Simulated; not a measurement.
Input:

Input:
```yaml
crystal:
  periodic: [false, false, false]
  atoms:
    - {symbol: O, position_ang: [-2.29498845, -0.38450251, 0.52044252]}
    - {symbol: C, position_ang: [-1.11923642, -0.13436138, 0.22358043]}
    - {symbol: C, position_ang: [0.06915368, 0.01046777, -0.01504621]}
    - {symbol: C, position_ang: [1.34764172, 0.17449399, -0.27643776]}
    - {symbol: O, position_ang: [2.44560772, 0.31497140, -0.50070003]}
    - {symbol: H, position_ang: [-2.99030809, 0.25264660, 0.24948128]}
basis:
  gaussian:
    orbitals: def2-TZVPD
hamiltonian:
  xc: {name: r2SCANh}
total_charge: 1
output: {forces: true}
```

Question: What final total energy does it print?

Answer: -264.93152 Eh (r2SCANh/def2-TZVPD). The basis has 200 functions.

It need not be the lowest isomer of its formula.
